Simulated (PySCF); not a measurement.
## 33S chemical shifts

[PySCF: σ from GIAO-PBE0/pcSseg-1; GFN2-xTB geometry; a single conformation; one averaged value for each set of equivalent atoms; no solvent; relativity neglected]

Shieldings were converted by a linear fit to measured shifts: 33S (scatter 33.3 ppm rms vs sulfate, solution or neat liquid). Occasional misses reach two or three times the rms, and more in compound classes unlike the fitted ones.

**Question.** Give the 33S shifts of `CCC1=CS(=O)(=O)C=C1`, `COCO[C@H]1CCS1(=O)=O`.

**Answer.** 
```tsv
compound	environment	δ (ppm)
CCC1=CS(=O)(=O)C=C1	sulfone sulfur	8
COCO[C@H]1CCS1(=O)=O	sulfone sulfur	-14
```

**Question.** Order these by 33S shift, lowest first.
A. COc1ccsc1CO
B. O=COC/C=C1\CCS1
C. O=CO/C=C1/CCCS1
D. C[C@]1(CC#N)CCC1=S
E. CCS(=O)(=O)[C@@H](C)C(=O)O
F. C=C(C#N)[C@@H](C)C(C)=S

**Answer.** C (-256 ppm, sulfide sulfur), B (-185 ppm, sulfide sulfur), A (-129 ppm, aromatic ring sulfur), E (-6 ppm, sulfone sulfur), D (573 ppm, thione sulfur), F (620 ppm, thione sulfur).

Run times: 8 timed runs behind this (PBE0/pcSseg-1 NMR shielding; inputs of 17 to 20 atoms) took 26 s to 2.3 min of wall time each (median 61 s), on one thread of various Arm Neoverse and Intel Xeon processors (where recorded). Some hosts were shared with other jobs, which can slow a run.
